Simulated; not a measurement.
Born–Oppenheimer molecular dynamics of Cl4HSn (6 atoms, charge 0, multiplicity 2). It starts at the highest image of a converged band. Of that band: Neighbouring images differ by up to 1.3 eV, so the band resolves the path poorly. A vibrational analysis at the climbing image gives one clearly imaginary mode, 593i cm⁻¹: a first-order saddle point.

Method: UKS B3LYP-D4/def2-SVP.

- ensemble: NVE (velocity Verlet)
- time step: 0.5 fs
- steps asked: 200
- starting velocities drawn for: 300 K
- seed: 10607

First frame:

```xyz
6
Properties=species:S:1:pos:R:3
Sn -0.005 0.000 0.031
Cl 0.006 0.000 2.427
Cl 2.198 0.000 -0.770
Cl -1.111 1.910 -0.756
Cl -1.111 -1.910 -0.756
H 0.025 0.000 4.407
```

Q: How far do the bonds stretch over the last three quarters of this one trajectory? (Pairs bonded in most of those frames.)

A: 
```tsv
bond	mean (Å)	spread (Å)	shortest	longest
Sn1–Cl2	2.337	0.034	2.29	2.38
Sn1–Cl3	2.329	0.025	2.30	2.37
Sn1–Cl4	2.332	0.004	2.32	2.34
Sn1–Cl5	2.329	0.044	2.27	2.40
```

Mean temperature of the second half: 265 K. The conserved energy stayed within 0.0057 meV per atom of its start (net change -0.0045 meV per atom), so the integration is sound. A run of 0.1 ps of so small a system gives no equilibrium averages.

Time of the run: 8.6 min on 4 threads of Arm Neoverse V2 (shared host), peak memory 0.4 GiB.
